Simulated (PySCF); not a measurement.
# Finite-field polarisability of Si- (silicon, charge -1)

[Ne] 3s2 3p3, high-spin 4S determinant. Computed with PySCF 2.14 in aug-cc-pVQZ-DK (7s6p4d3f2g, 84 functions), with scalar relativity by spin-free X2C-1e. Frozen: [Ne]. Energy changes in a uniform field (μhartree):

```tsv
axis	F (au)	HF	MP2	CCSD	CCSD(T)
x	0.0013	-100.296	-99.884	-101.821	-103.353
x	0.0026	-402.335	-400.403	-408.308	-414.436
```

Derive α along x at CCSD(T) from the two fields.

With ΔE = −αF²/2 − γF⁴/24, α = −(16 ΔE(F) − ΔE(2F))/(6F²) = 122.2 bohr³.

And the mean polarisability at each level?

HF 118.6, MP2 118.1, CCSD 120.4, CCSD(T) 122.2 bohr³.

The polarisability of an anion needs two sets of diffuse s and p functions; this basis lacks them, so these values show the method and not the converged property.
